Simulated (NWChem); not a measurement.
```csv
,SMILES,formula,geometry optimised at
A,[Br][Ba][Br],BaBr2,PBE0/def2-SVP
B,[Zn]([Cl])[I],ZnICl,PBE0/def2-SVP
C,[OH][In]([OH])[I],InH2O2I,PBE0/def2-SVP
D,[NH2][Cd][SH],CdNH3S,PBE0/def2-SVP
```

Q: Rank by dipole moment, lowest first, as NWChem gives it at B3LYP/def2-SVP; def2 core potentials past Kr. Flexible species stand in one conformer each, which need not be the lowest.

A: B (0.62 D), C (1.40 D), D (2.35 D), A (6.52 D)
